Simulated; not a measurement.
All-electron atom: Db VI in [Rn] 5f14.

Method: Dirac Kohn-Sham, PBEsol, spin-unpolarised, spherical densities, point nucleus; computed with a radial shooting solver on a logarithmic mesh with Libxc functionals.

Energy parts (Ry):
part                        energy
total                  -79558.4511
kinetic                107760.1979
electron-nucleus      -214666.9739
Hartree                 28563.6442
exchange-correlation    -1215.3193

Orbitals (lengths in bohr, moments of r in powers of bohr):
| orbital | occ. | eigenvalue (Ry) | <1/r> | small-component weight |
|---|---|---|---|---|
| 1s1/2 | 2 | -11893.43 | 161.9 | 1.76e-01 |
| 2s1/2 | 2 | -2346.483 | 42.30 | 4.28e-02 |
| 2p1/2 | 2 | -2269.647 | 42.03 | 4.29e-02 |
| 2p3/2 | 4 | -1711.820 | 26.61 | 3.38e-02 |
| 3s1/2 | 2 | -619.1204 | 15.01 | 1.49e-02 |
| 3p1/2 | 2 | -584.7159 | 14.85 | 1.49e-02 |
| 3p3/2 | 4 | -451.7878 | 10.74 | 1.22e-02 |
| 3d3/2 | 4 | -401.2858 | 10.65 | 1.21e-02 |
| 3d5/2 | 6 | -376.9035 | 9.959 | 1.15e-02 |
| 4s1/2 | 2 | -172.5406 | 6.407 | 5.68e-03 |
| 4p1/2 | 2 | -156.5723 | 6.274 | 5.57e-03 |
| 4p3/2 | 4 | -119.6969 | 4.871 | 4.54e-03 |
| 4d3/2 | 4 | -95.64223 | 4.702 | 4.31e-03 |
| 4d5/2 | 6 | -89.33231 | 4.458 | 4.09e-03 |
| 4f5/2 | 6 | -57.63989 | 4.232 | 3.74e-03 |
| 4f7/2 | 8 | -55.83778 | 4.141 | 3.65e-03 |
| 5s1/2 | 2 | -44.33876 | 2.930 | 2.05e-03 |
| 5p1/2 | 2 | -37.58829 | 2.808 | 1.94e-03 |
| 5p3/2 | 4 | -27.59919 | 2.264 | 1.53e-03 |
| 5d3/2 | 4 | -18.01390 | 2.049 | 1.30e-03 |
| 5d5/2 | 6 | -16.56492 | 1.948 | 1.21e-03 |
| 6s1/2 | 2 | -10.05861 | 1.242 | 5.33e-04 |
| 6p1/2 | 2 | -7.90531 | 1.123 | 4.45e-04 |
| 6p3/2 | 4 | -6.14114 | 0.9054 | 3.15e-04 |
| 5f5/2 | 6 | -5.73461 | 1.495 | 7.54e-04 |
| 5f7/2 | 8 | -5.48637 | 1.454 | 7.20e-04 |

The highest occupied level is 5f7/2 at -74.646 eV. The density falls to 0.001 e/bohr^3 at r = 2.92 bohr. Summed over all electrons, <r^2> = 39.62 bohr^2, which gives a Langevin (diamagnetic) susceptibility term of -31.4 x 10^-6 cm^3/mol.

Run time: the calculation behind this needed 0.23 s (wall time) on one thread (processor not recorded).
